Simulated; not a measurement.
Reactions of `N[B]([SiH3])[GeH3]`.

Gas-phase electronic energies from the program, PBE0-D4/def2-TZVP geometries. CBS: MP2 limit from def2 TZ/QZ plus the TZ coupled-cluster correction, frozen cores. This one scheme is used for every species. Functionals use def2-TZVPP. For Ge outer-core shells are correlated without core-valence functions, which leaves a few kJ/mol of doubt a bond. Scalar relativity is left out up to krypton. One conformer a species, not always the lowest. Close contacts that the SMILES don't draw, and that count in the energies: O···B 1.68 Å in `BCO`.

```
                                                                         reaction  r2SCAN-D4 (kcal/mol)  CCSD/CBS(def2) (kcal/mol)  ωB97M-V (kcal/mol)
             `N[B]([SiH3])[GeH3]` + `CC(Cl)Cl` → `[SiH3]CC(Cl)Cl` + `N[BH][GeH3]`                   0.4                       -0.5                -1.4
               `N[B]([SiH3])[GeH3]` + `COB(O)S` → `COB(S)O[SiH3]` + `N[BH][GeH3]`                 -22.1                      -24.3               -23.8
                              `N[B]([SiH3])[GeH3]` + `BC` → `BCB(N)[SiH3]` + GeH₄                  -4.0                       -2.7                -4.3
         `N[B]([SiH3])[GeH3]` + `OBN[SiH3]` → `OBN([SiH3])[SiH3]` + `N[BH][GeH3]`                 -12.9                      -14.7               -15.0
`N[B]([SiH3])[GeH3]` + `[OH][AlH][SiH3]` → `[SiH3][O][AlH][SiH3]` + `N[BH][GeH3]`                 -27.4                      -29.6               -29.0
     `N[B]([SiH3])[GeH3]` + `CN[SiH](O)O` → `CN([SiH3])[SiH](O)O` + `N[BH][GeH3]`                 -13.5                      -14.7               -15.4
                       `N[B]([SiH3])[GeH3]` + `BCO` → `BCO[SiH3]` + `N[BH][GeH3]`                 -21.2                      -25.2               -23.4
```

(1) Give the CCSD(T)/CBS values in the same order. (An estimate is asked.)

Largest T1 diagnostic: 0.014, for `[OH][AlH][SiH3]`.

## Answers

(1) The calculation gave: -0.4, -23.4, -2.9, -14.5, -28.4, -14.6, -23.0 kcal/mol.

Wall times of runs on species here (5 to 15 atoms): PBE0-D4/def2-TZVPP single point (17 runs), 0.7 to 4.3 s each on 2 to 4 threads, plus one NVIDIA H100 GPU for 2 of the runs; B97M-V/def2-TZVPP single point (9 runs), 2.3 to 11 s each on 2 to 4 threads; PBE0-D4/def2-TZVP relaxation (17 runs), 2.5 to 85 s each on 2 to 4 threads, plus one NVIDIA H100 GPU for 3 of the runs; PBE0-D4/def2-TZVP vibrational analysis (9 runs), 17 s to 2.3 min each on 2 to 4 threads. They ran on various AMD EPYC, Arm Neoverse and Intel Xeon processors (where recorded). Some hosts and some GPUs were shared with other jobs. The program was a development build.
